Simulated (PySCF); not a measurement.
F$_{4}$Hf, triplet, at a GFN2-xTB geometry (nearly square planar here, whereas HfF$_{4}$ in its ground state is tetrahedral) (an excited state: Hf(IV) is d0, so the ground state is a closed-shell singlet) (core potentials on Hf).

The PySCF input:
```python
from pyscf import gto, scf, dft

mol = gto.Mole()
mol.atom = '''
    Hf   -0.01686374    0.00251863   -0.00039388
    F     0.40916201    1.23394389   -1.33876637
    F    -0.03061044   -1.29048134    1.34760802
    F    -0.29178847   -1.32099529   -1.28912574
    F     0.04814683    1.35738367    1.28343512
'''
mol.basis = 'def2-sv(p)'
mol.ecp = {'Hf': 'def2-sv(p)'}
mol.spin = 2
mol.verbose = 4
mol.build()

mf = dft.UKS(mol)
mf.xc = 'b3lyp'
mf.kernel()
```

Problem. What does this run give for the number of basis functions, dipole moment, HOMO energy?

Solution. 
```yaml
number_of_basis_functions: 81
dipole_moment: 0.15 D
HOMO energy: -5.69 eV
```

These values belong to the state on which the SCF converged, which isn't shown to be the lowest triplet.

Problem. Roughly what does it cost on one core?

Solution. very roughly 12 core-seconds.
